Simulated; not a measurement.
Reactions of F$_{2}$H$_{4}$O$_{3}$Si$_{2}$ (`O[SiH](O)O[SiH](F)F`).

Program: an electronic-structure code. Geometries: PBE0-D4/def2-TZVP. ΔE: electronic, gas phase. CBS: MP2 limit from def2 TZ/QZ plus the TZ coupled-cluster correction, frozen cores. Small cases extrapolate CCSD(T) itself. DFT in def2-TZVPP. No spin–orbit coupling; open shells (•) take unrestricted orbitals. Spin–orbit coupling would lower the free atoms: a little for F, O, Si. def2 core potentials past Kr. For Ge, Nb, Se outer-core shells are correlated without core-valence functions, so the limit isn't a true one: a few kJ/mol of doubt a bond, and 10 to 20 or more in all where bonds break to atoms. Scalar relativity is left out up to krypton. Each species was taken in one conformer, which may not be the lowest.

```json
{"reaction": "`O[SiH](O)O[SiH](F)F` + `C[SiH2]O` → `F[SiH2]F` + `C[SiH](O)O[SiH](O)O`", "CCSD(T)/CBS(def2) (kcal/mol)": "0.1"}
{"reaction": "`O[SiH](O)O[SiH](F)F` + `CS[SiH2]O` → `CS[SiH](O)O` + `O[SiH2]O[SiH](F)F`", "CCSD(T)/CBS(def2) (kcal/mol)": "?"}
{"reaction": "`O[SiH](O)O[SiH](F)F` → 2 F• + 4 H• + 3 O• + 2 Si•", "CCSD(T)/CBS(def2) (kcal/mol)": "1126.4"}
{"reaction": "`O[SiH](O)O[SiH](F)F` + `O[SiH](F)S[SiH2]Cl` → `F[SiH](F)S[SiH2]Cl` + `O[SiH](O)O[SiH](O)F`", "CCSD(T)/CBS(def2) (kcal/mol)": "1.6"}
{"reaction": "`O[SiH](O)O[SiH](F)F` + `[NH2][GeH2][OH]` → `[OH][GeH2][NH][SiH](O)O` + `O[SiH](F)F`", "CCSD(T)/CBS(def2) (kcal/mol)": "8.6"}
{"reaction": "`O[SiH](O)O[SiH](F)F` + H₂Se → `F[SiH](F)[SeH]` + `O[SiH](O)O`", "CCSD(T)/CBS(def2) (kcal/mol)": "?"}
{"reaction": "`O[SiH](O)O[SiH](F)F` → `F[Si]F` + `O[SiH](O)O`", "CCSD(T)/CBS(def2) (kcal/mol)": "68.2"}
{"reaction": "`O[SiH](O)O[SiH](F)F` + `O[SiH](F)[SeH]` → `F[SiH](F)[SeH]` + `O[SiH](O)O[SiH](O)F`", "CCSD(T)/CBS(def2) (kcal/mol)": "1.7"}
{"reaction": "`O[SiH](O)O[SiH](F)F` + `CB(C)C` → `O[SiH2]O[SiH](F)F` + `CB(C)CO`", "CCSD(T)/CBS(def2) (kcal/mol)": "?"}
{"reaction": "`O[SiH](O)O[SiH](F)F` + `[NH2][Nb](=[O])([OH])[OH]` → `O[SiH](O)O[SiH](O)F` + `[NH2][Nb](=[O])([OH])[F]`", "CCSD(T)/CBS(def2) (kcal/mol)": "-4.6"}
```

(1) Fill in the missing values. (An estimate is asked.)

Largest T1 diagnostic: 0.022, for `[NH2][Nb](=[O])([OH])[OH]`.

Extrapolated directly: `O[SiH](O)O[SiH](F)F` → 2 F• + 4 H• + 3 O• + 2 Si•.

## Answers

(1) The calculation gave: `O[SiH](O)O[SiH](F)F` + `CS[SiH2]O` → `CS[SiH](O)O` + `O[SiH2]O[SiH](F)F`: +2.8 kcal/mol; `O[SiH](O)O[SiH](F)F` + H₂Se → `F[SiH](F)[SeH]` + `O[SiH](O)O`: +19.2 kcal/mol; `O[SiH](O)O[SiH](F)F` + `CB(C)C` → `O[SiH2]O[SiH](F)F` + `CB(C)CO`: +53.9 kcal/mol.

Wall times of runs on species here (3 to 15 atoms): PBE0-D4/def2-TZVPP single point (22 runs), 0.56 to 14 s each on 2 to 4 threads, plus one NVIDIA H100 GPU for 5 of the runs; PBE0-D4/def2-TZVP relaxation (22 runs), 2.6 s to 3.2 min each on 2 to 4 threads, plus one NVIDIA H100 GPU for 5 of the runs; CCSD(T)/def2-TZVPP single point (22 runs), 1.4 s to 6.5 min each on 2 to 4 threads, plus one NVIDIA H100 GPU for 6 of the runs; PBE0-D4/def2-TZVP vibrational analysis (14 runs), 4.1 s to 3 min each on 2 to 4 threads, plus one NVIDIA H100 GPU for one of the runs. They ran on various AMD EPYC, Arm Neoverse and Intel Xeon processors (where recorded). Some hosts and some GPUs were shared, so the times are rough. The program was a development build.
